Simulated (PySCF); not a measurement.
Electric field gradients and quadrupole coupling constants

Compound: cis-W(CS)2(CO)4, C₆O₄S₂W (singlet state).
Geometry (PBE0-D3(BJ)/def2-SVP, Å), atoms numbered from 1 in this order:
```
atom  x, y, z in Å
W1    -0.0406   -0.0037   -0.0438
C2    -0.0498   -0.0144    1.9803
S3    -0.0335   -0.0227    3.5282
C4    -0.0038    0.0100   -2.1530
O5     0.0343    0.0195   -3.2925
C6     1.9835   -0.0033   -0.0083
S7     3.5303   -0.0037    0.0506
C8    -2.1501   -0.0070   -0.0456
O9    -3.2902   -0.0112   -0.0287
C10   -0.0097    2.0740   -0.0018
O11    0.0295    3.2133    0.0442
C12   -0.0065   -2.0818   -0.0219
O13    0.0371   -3.2212    0.0144
```

Field gradients from the PBE0/pcSseg-1 (def2-TZVP on W) density (PySCF, non-relativistic but for the core potentials past Kr), principal values in atomic units, ordered |Vxx| ≤ |Vyy| ≤ |Vzz|:

| atom | Vxx | Vyy | Vzz |
| --- | --- | --- | --- |
| S3 | -0.0827 | -0.1212 | 0.2039 |
| O5 | 0.1527 | 0.1741 | -0.3269 |
| S7 | -0.0837 | -0.1200 | 0.2036 |
| O9 | 0.1525 | 0.1744 | -0.3268 |
| O11 | 0.1447 | 0.1469 | -0.2915 |
| O13 | 0.1447 | 0.1470 | -0.2917 |

Problem. Find the asymmetry η = (Vxx − Vyy)/Vzz and the couplings χ = eQV/h (234.96 MHz × Q in barn × V in au), with Q(33S) = −0.0678 b, Q(17O) = −0.0256 b.

Solution. 
| atom | environment | nucleus | η | χzz (MHz) | χxx (MHz) | χyy (MHz) |
| --- | --- | --- | --- | --- | --- | --- |
| S3 | sulfur bonded to C | 33S | 0.19 | -3.248 | 1.317 | 1.931 |
| O5 | oxygen bonded to C | 17O | 0.07 | 1.966 | -0.919 | -1.048 |
| S7 | sulfur bonded to C | 33S | 0.18 | -3.244 | 1.333 | 1.911 |
| O9 | oxygen bonded to C | 17O | 0.07 | 1.966 | -0.917 | -1.049 |
| O11 | oxygen bonded to C | 17O | 0.01 | 1.754 | -0.870 | -0.883 |
| O13 | oxygen bonded to C | 17O | 0.01 | 1.755 | -0.871 | -0.884 |

The gradient is axial or nearly so (η below 0.05) at O11 and O13. 

Problem. What is Vzz at O11 in SI units (1 au = 9.71736 × 10²¹ V/m²)?

Solution. -0.2915 au = -2.833 × 10²¹ V/m².

Problem. And the gradient at the other heavy atoms, for which no coupling is worked out here?

Solution. 
```json
{"atom": "C2", "environment": "carbon bonded to S and W", "Vzz (au)": "-0.701", "η": "0.00"}
{"atom": "C4", "environment": "carbon bonded to O and W", "Vzz (au)": "-0.784", "η": "0.01"}
{"atom": "C6", "environment": "carbon bonded to S and W", "Vzz (au)": "-0.701", "η": "0.00"}
{"atom": "C8", "environment": "carbon bonded to O and W", "Vzz (au)": "-0.784", "η": "0.01"}
{"atom": "C10", "environment": "carbon bonded to O and W", "Vzz (au)": "-0.779", "η": "0.00"}
{"atom": "C12", "environment": "carbon bonded to O and W", "Vzz (au)": "-0.779", "η": "0.00"}
```

Isolated species at its PBE0-D3(BJ)/def2-SVP geometry, gas phase. Atoms past krypton carry effective core potentials; spin–orbit coupling is left out. These gradients aren't converged with respect to the basis.

Time and hardware: the PBE0/pcSseg-1 W:def2-TZVP NMR shielding run behind this (13 atoms in its input) took 1.8 min of wall time on one thread of Arm Neoverse V1, with a peak memory of 1.5 GiB. The host was shared with other jobs, which can slow a run.
